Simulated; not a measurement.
Intended: CH$_{3}$Se$_{2}$ (SMILES C[Se][Se]), doublet, geometry from GFN2-xTB, B3LYP/pcseg-1.

Here is a job for the program.
Input:
```yaml
crystal:
  periodic: [false, false, false]
  atoms:
    - {symbol: C, position_ang: [-2.11547240, -0.41879670, 0.07488089]}
    - {symbol: Se, position_ang: [-0.55419547, 0.77241374, -0.09237170]}
    - {symbol: Se, position_ang: [1.13849247, -0.64326175, 0.06997820]}
    - {symbol: H, position_ang: [-2.07265492, -0.92307861, 1.03673090]}
    - {symbol: H, position_ang: [-3.00980833, 0.19220440, 0.00649221]}
    - {symbol: H, position_ang: [-2.09080048, -1.14751331, -0.73112931]}
basis:
  gaussian:
    orbitals: pcseg-1.json
hamiltonian:
  xc: b3lyp
magnetization: {spin_polarized: true, initial_magnetization: 1}
accuracy: tight
```
The basis file holds pcseg-1 in the JSON format of the Basis Set Exchange.

The log (banner, timings and long lists left out):

```
Error: YAML parse error: error: line 16 column 1: unknown variant `tight`, expected one of low, medium, high
  --> <input>:16:1
   |
14 |   xc: b3lyp
15 | magnetization: {spin_polarized: true, initial_magnetization: 1}
16 | accuracy: tight
   | ^ unknown variant `tight`, expected one of low, medium, high
```

Task: Find the mistake and give the fix.

Result: accuracy has a value that isn't offered. The program stops before any SCF cycle: `Error: YAML parse error: error: line 16 column 1: unknown variant 'tight', expected one of low, medium, high`. Mend: low, medium or high.
```diff
 magnetization: {spin_polarized: true, initial_magnetization: 1}
-accuracy: tight
```
The mended run converges to -4842.54309 Eh.
